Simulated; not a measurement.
An input meant for Ti(OiPr)Cl3 (C3H7Cl3OTi) (charge 0, singlet).

```yaml
crystal:
  periodic: [false, false, false]
  atoms:
    - {symbol: Ti, position_ang: [-0.890017, -0.786303, -1.980822]}
    - {symbol: O, position_ang: [-0.051601, -0.840822, -0.474099]}
    - {symbol: C, position_ang: [0.549830, -0.259607, 0.685185]}
    - {symbol: C, position_ang: [-0.537672, -0.014316, 1.716262]}
    - {symbol: C, position_ang: [1.297704, 0.996021, 0.270055]}
    - {symbol: H, position_ang: [1.262611, -1.018069, 1.058878]}
    - {symbol: H, position_ang: [-1.277682, 0.699831, 1.322179]}
    - {symbol: H, position_ang: [-0.099855, 0.402550, 2.636062]}
    - {symbol: H, position_ang: [-1.053773, -0.952108, 1.968484]}
    - {symbol: H, position_ang: [2.030228, 0.769510, -0.518810]}
    - {symbol: H, position_ang: [0.590004, 1.748953, -0.112886]}
    - {symbol: H, position_ang: [1.831566, 1.423848, 1.132267]}
    - {symbol: Cl, position_ang: [0.578419, -0.345528, -3.551408]}
    - {symbol: Cl, position_ang: [-2.319112, 0.873963, -1.822251]}
    - {symbol: Cl, position_ang: [-1.910661, -2.697903, -2.329087]}
basis:
  gaussian: {orbitals: def2-TZVP, final_grid: {core_spheres: 1, valence_spheres: 1, degree: 3}}
magnetization: {spin_polarized: true, initial_magnetization: 0}
hamiltonian: {xc: {name: r2SCAN}}
scf: {omitted_lower_state_checks: [starts]}
output: {forces: true}
```

```sh
$ dft run in.yaml --threads 2 --pin off --events-out ev --progress --plain --max-ram 32768MiB --backend cuda --devices 0, --max-vram 18GiB
```

Shortened log:

```
Functional definition: r2SCAN
2180 factors; their error is unknown
mean field evaluation 1: about -65945.5934 eV, gradient 5.9e1 eV
mean field evaluation 2: about -65846.4319 eV, gradient 1.6e2 eV
mean field evaluation 4: about -65950.4469 eV, gradient 5.5e1 eV
mean field evaluation 8: about -65960.6592 eV, gradient 9.6e-1 eV
mean field evaluation 16: about -66870.2099 eV, gradient 4.6e1 eV
mean field evaluation 32: about -66970.9481 eV, gradient 7.0e0 eV
a density is far from that of the atoms, so the factors are made again for it
3112 factors; integrals over basis functions are off by at most 2.0e-4 eV
mean field evaluation 64: about -65523.3326 eV, gradient 1.7e2 eV
mean field evaluation 96: about -67009.2572 eV, gradient 1.4e0 eV
mean field -67009.31124346 eV, -2462.5467676548 hartree, gradient 1.1e-6 eV, S^2 6.015936; 0 other end points of the search recorded, 0 dependent functions left out
reference -67009.31129924 eV, -2462.5467697047 hartree; 53, 53 occupied and 269, 269 virtual orbitals, 3112 factors
Total energy: -67009.31129924 eV, -2462.5467697047 hartree
Atom 0 at    -0.890017    -0.786303    -1.980822 Å, force     2.434765    16.608728    60.475998 eV/Å
Atom 1 at    -0.051601    -0.840822    -0.474099 Å, force    60.158875   119.251021    91.606810 eV/Å
Atom 2 at     0.549830    -0.259607     0.685185 Å, force   -73.503138  -133.654930  -151.869048 eV/Å
Atom 3 at    -0.537672    -0.014316     1.716262 Å, force   -37.566196   -57.899414    39.450076 eV/Å
Atom 4 at     1.297704     0.996021     0.270055 Å, force    87.691766    13.129344   -33.494562 eV/Å
Atom 5 at     1.262611    -1.018069     1.058878 Å, force    11.479419    28.716138    30.862986 eV/Å
Atom 6 at    -1.277682     0.699831     1.322179 Å, force   -35.381226    33.921987   -47.693144 eV/Å
Atom 7 at    -0.099855     0.402550     2.636062 Å, force   -53.544862    -4.201538    48.411831 eV/Å
Atom 8 at    -1.053773    -0.952108     1.968484 Å, force    -2.463201   -33.932946     1.909536 eV/Å
Atom 9 at     2.030228     0.769510    -0.518810 Å, force     8.352869   -12.967194   -21.234545 eV/Å
Atom 10 at     0.590004     1.748953    -0.112886 Å, force    56.020025    48.988964   -66.660398 eV/Å
Atom 11 at     1.831566     1.423848     1.132267 Å, force     5.544985     2.513777    34.488522 eV/Å
Atom 12 at     0.578419    -0.345528    -3.551408 Å, force   -23.967944    19.726221   -20.574336 eV/Å
Atom 13 at    -2.319112     0.873963    -1.822251 Å, force   -13.846057   -14.381721    21.384707 eV/Å
Atom 14 at    -1.910661    -2.697903    -2.329087 Å, force     8.589920   -25.818437    12.935566 eV/Å
Dipole moment:     3.493224     0.559337     7.600356 e Å
Checks for a lower state left out: starts
```

(1) What is wrong with this run?

## Answers

(1) The integration grid is far too coarse. Self-consistency was reached. The result belongs to that input, not to the species as meant. The unrestricted singlet has broken spin symmetry (⟨S²⟩ up to 6.02).
